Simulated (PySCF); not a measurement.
C4H3NO, SMILES N#CC1=CCO1.

The structure is a stationary point at B3LYP-D3(BJ)/def2-SVP. The structure was generated by enumeration, and PubChem lists no compound with its InChIKey, so it may never have been made.

Two levels are set side by side: PBE/def2-TZVP (PySCF) and M06-2X/def2-TZVP (PySCF). Same geometry, gas phase. Differences are taken from unrounded values.

```csv
quantity,M06-2X
orbital gap (eV),8.03
highest occupied level (eV),-8.77
lowest empty level (eV),-0.74
dipole moment (D),4.66
mean polarisability (bohr³),52.5
```

**Question.** What does PBE give, and how far is it from M06-2X? (An estimate is asked for; the answer gives what the named calculation found.)

**Answer.** 
```json
[
 {"quantity": "orbital gap (eV)", "PBE": "3.75", "PBE minus M06-2X": "-4.29"},
 {"quantity": "highest occupied level (eV)", "PBE": "-6.28", "PBE minus M06-2X": "2.49"},
 {"quantity": "lowest empty level (eV)", "PBE": "-2.53", "PBE minus M06-2X": "-1.79"},
 {"quantity": "dipole moment (D)", "PBE": "4.53", "PBE minus M06-2X": "-0.13"},
 {"quantity": "mean polarisability (bohr³)", "PBE": "54.9", "PBE minus M06-2X": "2.4"}
]
```

Without exact exchange PBE keeps part of each electron's self-repulsion, which lifts occupied levels and narrows the gap. PBE's more diffuse valence density responds more strongly to a field. Differences between two approximate levels are no errors against the true value.

Rough cost on one machine, each run with all the roots and properties that it gave: M06-2X against PBE about 3 times.
